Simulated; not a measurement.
Values are calculated unless marked as measured or tabulated.
Kinetic energies: the exact non-interacting value of the Kohn-Sham orbitals and orbital-free approximations, in hartree. Species: Mg [Ne] 3s2; Eu [Xe] 4f7 6s2; Ra+ [Rn] 7s1; Se4+ [Ar] 3d10 4s2. Level of theory: non-relativistic Kohn-Sham, exchange-only PBE, spin-polarised, spherical densities, point nucleus (a radial shooting solver on a logarithmic mesh with Libxc functionals). Every spin shell is full or empty, so the densities are truly spherical. Functionals are evaluated on that one density, not self-consistently.

| functional | Mg | Eu | Ra+ | Se4+ |
|---|---|---|---|---|
| exact | 199.547 | 10422.9 | 23092.6 | 2395.83 |
| Thomas-Fermi | 183.70 | 9900.1 | 22062 | 2251.3 |
| TF + vW | 315.91 | 13912 | 29979 | 3387.0 |
| TF + vW/9 | 198.39 | 10346 | 22942 | 2377.5 |
| TF + vW/5 | 210.14 | 10703 | 23646 | 2478.5 |
| LC94 | 199.66 | 10422 | 23102 | 2395.7 |
| APBEK | 199.94 | 10426 | 23107 | 2397.6 |
| Thakkar | 199.45 | 10347 | 22910 | 2383.8 |
| Pearson | 195.54 | 10326 | 22909 | 2368.4 |
| LKT | 267.53 | 12244 | 26640 | 2931.4 |
| PG1 | 255.05 | 11847 | 25856 | 2819.5 |
| DePristo-Kress | 199.28 | 10402 | 23050 | 2393.2 |
| Ernzerhof | 199.90 | 10371 | 22988 | 2386.1 |

Time and hardware: 4 timed runs behind this needed 0.11 to 0.29 s of wall time each, on one thread (processor not recorded).
